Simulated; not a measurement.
Results of a calculation; reference values are marked as such.
Species: Fm38+. Configuration: [Kr] 4d10 4f14 5s2.

Code: a radial shooting solver on a logarithmic mesh with Libxc functionals. Model: scalar-relativistic Kohn-Sham, PBEsol, spin-polarised, spherical densities, finite nucleus; Fermi nuclear charge, rms radius 5.89 fm (estimated from 0.836 A^(1/3) + 0.57 fm).

Energy parts (eV):
| part | energy |
|---|---|
| total | -924229.28 |
| kinetic | 1133030.79 |
| electron-nucleus | -2297882.57 |
| Hartree | 253968.18 |
| exchange-correlation | -13345.69 |

Orbitals (lengths in bohr, moments of r in powers of bohr; r(max) is where P^2 peaks):
| orbital | occ. | eigenvalue (eV) | <r^2> | r(max) |
|---|---|---|---|---|
| 1s | 2 | -143828.7 | 0.0002051 | 0.006922 |
| 2s | 2 | -28837.13 | 0.003026 | 0.04226 |
| 2p | 6 | -23441.20 | 0.002842 | 0.03707 |
| 3s | 2 | -8398.256 | 0.01937 | 0.1202 |
| 3p | 6 | -6926.101 | 0.02151 | 0.1251 |
| 3d | 10 | -5813.495 | 0.01802 | 0.1026 |
| 4s | 2 | -3118.521 | 0.08630 | 0.2654 |
| 4p | 6 | -2632.035 | 0.1021 | 0.2871 |
| 4d | 10 | -2203.535 | 0.1083 | 0.2883 |
| 4f | 14 | -1776.358 | 0.09834 | 0.2440 |
| 5s | 2 | -1544.280 | 0.3018 | 0.5177 |
| 5p | 0 | -1359.129 | 0.3579 | 0.5656 |
| 6s | 0 | -933.1817 | 0.7947 | 0.8809 |

The highest occupied level is 5s at -1544.3 eV. For comparison, the ionisation energy in NIST's Atomic Spectra Database is 1550 eV (theoretical). In exact Kohn-Sham theory the highest level is minus the ionisation energy, but local and semilocal functionals leave it too shallow, through self-interaction and a potential that decays too fast; potentials with the right tail come closer. Summed over all electrons, <r^2> = 4.220 bohr^2, which gives a Langevin (diamagnetic) susceptibility term of -3.34 x 10^-6 cm^3/mol. The electron density at the nucleus is 1.367e+07 e/bohr^3 (large components only). The density falls to 0.001 e/bohr^3 at r = 1.13 bohr.

Beside tabulated values, note that scalar-relativistic runs lack spin-orbit coupling.

The calculation behind this took 0.24 s (wall time) on one thread (processor not recorded).
